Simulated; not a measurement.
The structure below was handed to an optimiser as a first guess. W(O)F4 (intended: bonds W1–O2, W1–F3, W1–F4, W1–F5, W1–F6), every atom displaced at random, sigma 0.10 A.

```xyz
6

W      0.2517     0.0131    -0.0540
O      1.3895    -0.7158     1.3734
F     -1.0043     0.6075    -0.9490
F     -0.2084     1.6131     0.8002
F      0.9407    -0.1605    -1.4875
F     -1.3692    -1.3574     0.3170
```
Charge 0, spin multiplicity 3.

Describe the outcome of relaxing it with PBE0/def2-TZVP with def2 ECPs, unrestricted.

After 22 energy evaluations the energy has fallen by 110.3 kcal/mol and the intended bonds are there. The end point (C2v): minimum.

Final geometry:
```xyz
6

W     -0.0305     0.0342    -0.1227
O      0.4123    -0.4554     1.6443
F     -1.7163     0.7172    -0.2841
F      0.6803     1.7164     0.3467
F      1.3138    -0.2748    -1.3193
F     -0.6596    -1.7377    -0.2648
```

At the end point <S²> = 2.01. Spin–orbit coupling is left out, which matters for heavy atoms. The multiplicity was held at 3 and other spin states were not computed. WOF4 is a d0 tungsten(VI) compound with a closed-shell singlet ground state, so this is the minimum of an excited triplet, not the molecule's ground-state structure. Bonds are judged by distance (1.2 times the sum of covalent radii, 1.32 for bridging hydrogen, 1.5 where pieces are held stiffly; atoms across a flat four-ring of two O, N, S or halogen bridges, and doubly bridged s-block atoms, are not joined).
